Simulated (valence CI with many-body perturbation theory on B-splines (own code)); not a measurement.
**Forbidden lines of Lr⁹⁷⁺**

Level of theory: relativistic CI+MBPT: four valence electrons over a frozen Dirac-Fock core [He], a basis of 11 s, 11 p, 10 d, 8 f, 5 g, 2 h functions for each j, with the one-electron correlation potential Σ1, the two-electron term Σ2, the three-electron term Σ3, Breit, model QED; selected CI, second order for the rest, scaled by the run's own slope (own B-spline code, finite nucleus).

No measured spectrum was set against this ion. As an estimate, large intervals hold to a few tenths of a per cent, small ones and those within an open d or f shell to about a per cent. Among the levels kept, up to 1200 cm⁻¹ of a level comes from second order outside the variational space, and about a tenth of that is noise between levels of different J, which matters for small intervals.

Lines 1 to 50 of 113 in falling wavelength, among levels below 35940 eV, chosen from the decays that carry over 1 % of a level's rate. Wavelengths and rates use the calculated energies. Electric multipoles are in the length gauge with retardation, E1 and E2 with the static RPA response of the core. M1 uses the relativistic operator with retardation. S is in atomic units (e²a₀⁴ for E2 and M2, e²a₀⁶ for E3), for M1 in squared Bohr magnetons. Weak lines are less certain than strong ones. Lines between different terms over intervals too small for the method are left out, as are lines whose strength nearly cancels. The highest levels of a list are the least certain.

Levels are named by their leading jj configuration (3d3/2^4 stands for four electrons in 3d with j = 3/2), which in mixed levels can hold well under half, so a name can repeat and another be missing. Letters in brackets count levels of one name in rising energy.

```
λ vac (Å)                           Upper                       Lower  Type   A (s⁻¹)  S (a.u.)
    1.757  (2s 2p1/2 2p3/2 3p3/2) J=3 [a]      (2s 2p1/2^2 3p3/2) J=2    M1  1.63e+12  2.29e+00
    1.756  (2s 2p1/2 2p3/2 3d5/2) J=4 [a]      (2s 2p1/2^2 3d5/2) J=3    M1  1.68e+12  3.03e+00
    1.755      (2s 2p1/2 2p3/2^2) J=2 [a]      (2s 2p1/2^2 2p3/2) J=2    M1  2.22e+12  2.22e+00
    1.748          (2s^2 2p1/2 2p3/2) J=1          (2s^2 2p1/2^2) J=0    M1  1.93e+12  1.15e+00
    1.746      (2s 2p1/2 2p3/2 3d5/2) J=5      (2s 2p1/2^2 3d5/2) J=3    E2  4.42e+10  7.05e-06
    1.744          (2s^2 2p1/2 2p3/2) J=2          (2s^2 2p1/2^2) J=0    E2  4.63e+10  3.34e-06
    1.730          (2s^2 2p3/2 3p1/2) J=1      (2s^2 2p1/2 3p1/2) J=0    M1  9.94e+11  5.72e-01
    1.727              (2s^2 2p3/2^2) J=2      (2s^2 2p1/2 2p3/2) J=2    M1  1.49e+12  1.42e+00
    1.727              (2s^2 2p3/2^2) J=2      (2s^2 2p1/2 2p3/2) J=2    E2  8.48e+10  5.82e-06
    1.724              (2s^2 2p3/2^2) J=2      (2s^2 2p1/2 2p3/2) J=1    M1  1.48e+12  1.40e+00
    1.721          (2s^2 2p3/2 3p3/2) J=1      (2s^2 2p1/2 3p3/2) J=1    M1  1.25e+12  7.11e-01
    1.721          (2s^2 2p3/2 3p3/2) J=3      (2s^2 2p1/2 3p3/2) J=2    M1  1.50e+12  1.99e+00
    1.720          (2s^2 2p3/2 3d5/2) J=4      (2s^2 2p1/2 3d5/2) J=3    M1  1.50e+12  2.54e+00
    1.707          (2s^2 2p3/2 3p1/2) J=2      (2s^2 2p1/2 3p1/2) J=1    M1  1.50e+12  1.39e+00
    1.703              (2s^2 2p3/2^2) J=0      (2s^2 2p1/2 2p3/2) J=2    E2  1.29e+11  1.65e-06
    1.699              (2s^2 2p3/2^2) J=0      (2s^2 2p1/2 2p3/2) J=1    M1  3.06e+12  5.57e-01
    1.699          (2s^2 2p3/2 3p3/2) J=0      (2s^2 2p1/2 3p3/2) J=1    M1  1.53e+12  2.78e-01
    1.626          (2s 2p1/2^2 2p3/2) J=2          (2s^2 2p1/2^2) J=0    M2  1.06e+10  5.37e-07
   0.7368          (2s 2p1/2^2 3p1/2) J=0      (2s 2p1/2^2 2p3/2) J=1    M1  2.08e+12  3.08e-02
   0.7317          (2s^2 2p3/2 3p1/2) J=2          (2s^2 2p3/2^2) J=0    E2  3.79e+12  3.55e-06
   0.7317          (2s^2 2p3/2 3p1/2) J=1          (2s^2 2p3/2^2) J=0    M1  6.87e+11  2.99e-02
   0.7309          (2s^2 2p1/2 3p1/2) J=1      (2s^2 2p1/2 2p3/2) J=2    E2  9.76e+12  5.45e-06
   0.7309          (2s^2 2p1/2 3p1/2) J=1      (2s^2 2p1/2 2p3/2) J=2    M1  1.77e+12  7.66e-02
   0.7306          (2s 2p1/2^2 3p1/2) J=0      (2s 2p1/2^2 2p3/2) J=2    E2  1.95e+13  3.63e-06
   0.7303          (2s^2 2p1/2 3p1/2) J=1      (2s^2 2p1/2 2p3/2) J=1    E2  9.78e+12  5.44e-06
   0.7303          (2s^2 2p1/2 3p1/2) J=1      (2s^2 2p1/2 2p3/2) J=1    M1  3.55e+11  1.54e-02
   0.7272          (2s^2 2p3/2 3p1/2) J=2          (2s^2 2p3/2^2) J=2    E2  1.37e+13  1.24e-05
   0.7272          (2s^2 2p3/2 3p1/2) J=2          (2s^2 2p3/2^2) J=2    M1  1.05e+12  7.52e-02
   0.7272          (2s^2 2p3/2 3p1/2) J=1          (2s^2 2p3/2^2) J=2    E2  9.81e+12  5.34e-06
   0.7272          (2s^2 2p3/2 3p1/2) J=1          (2s^2 2p3/2^2) J=2    M1  1.75e+12  7.49e-02
   0.7267          (2s^2 2p1/2 3p1/2) J=0      (2s^2 2p1/2 2p3/2) J=2    E2  1.95e+13  3.53e-06
   0.7262          (2s^2 2p1/2 3p1/2) J=0      (2s^2 2p1/2 2p3/2) J=1    M1  2.05e+12  2.91e-02
   0.6546          (2s 2p1/2^2 3p3/2) J=2      (2s 2p1/2^2 2p3/2) J=1    E2  3.06e+12  1.64e-06
   0.6502      (2s 2p1/2 2p3/2 3p3/2) J=4      (2s 2p1/2 2p3/2^2) J=3    E2  6.88e+12  6.42e-06
   0.6500          (2s^2 2p3/2 3p3/2) J=2          (2s^2 2p3/2^2) J=0    E2  4.46e+12  2.31e-06
   0.6499  (2s 2p1/2 2p3/2 3p3/2) J=3 [a]  (2s 2p1/2 2p3/2^2) J=2 [a]    E2  7.21e+12  5.22e-06
   0.6498  (2s 2p1/2 2p3/2 3p3/2) J=0 [b]  (2s 2p1/2 2p3/2^2) J=2 [b]    E2  1.28e+13  1.33e-06
   0.6497          (2s 2p1/2^2 3p3/2) J=2      (2s 2p1/2^2 2p3/2) J=2    E2  7.47e+12  3.86e-06
   0.6493       (2p1/2^2 2p3/2 3p3/2) J=0       (2p1/2^2 2p3/2^2) J=2    E2  2.08e+13  2.14e-06
   0.6493  (2s 2p1/2 2p3/2 3p3/2) J=1 [d]  (2s 2p1/2 2p3/2^2) J=2 [b]    E2  7.00e+12  2.16e-06
   0.6491          (2s^2 2p1/2 3p3/2) J=2      (2s^2 2p1/2 2p3/2) J=2    E2  7.73e+12  3.98e-06
   0.6490          (2s^2 2p1/2 3p3/2) J=1      (2s^2 2p1/2 2p3/2) J=2    E2  5.54e+12  1.71e-06
   0.6486          (2s^2 2p1/2 3p3/2) J=2      (2s^2 2p1/2 2p3/2) J=1    E2  3.35e+12  1.71e-06
   0.6486          (2s^2 2p1/2 3p3/2) J=1      (2s^2 2p1/2 2p3/2) J=1    E2  5.58e+12  1.72e-06
   0.6481          (2s^2 2p3/2 3p3/2) J=3          (2s^2 2p3/2^2) J=2    E2  8.87e+12  6.34e-06
   0.6481          (2s^2 2p3/2 3p3/2) J=1          (2s^2 2p3/2^2) J=2    E2  8.88e+12  2.72e-06
   0.6477  (2s 2p1/2 2p3/2 3p3/2) J=0 [a]  (2s 2p1/2 2p3/2^2) J=2 [a]    E2  1.48e+13  1.50e-06
   0.6449          (2s^2 2p3/2 3p3/2) J=0          (2s^2 2p3/2^2) J=2    E2  2.25e+13  2.24e-06
   0.6310      (2s 2p1/2 2p3/2 3d5/2) J=5      (2s 2p1/2 2p3/2^2) J=3    M2  1.22e+12  1.20e-06
   0.6310      (2s 2p1/2 2p3/2 3d5/2) J=5      (2s 2p1/2 2p3/2^2) J=3    E3  7.30e+10  1.02e-07
```

The run behind this took 81 s on one thread of Intel Xeon Platinum 8488C (Sapphire Rapids). The host was shared with other jobs.
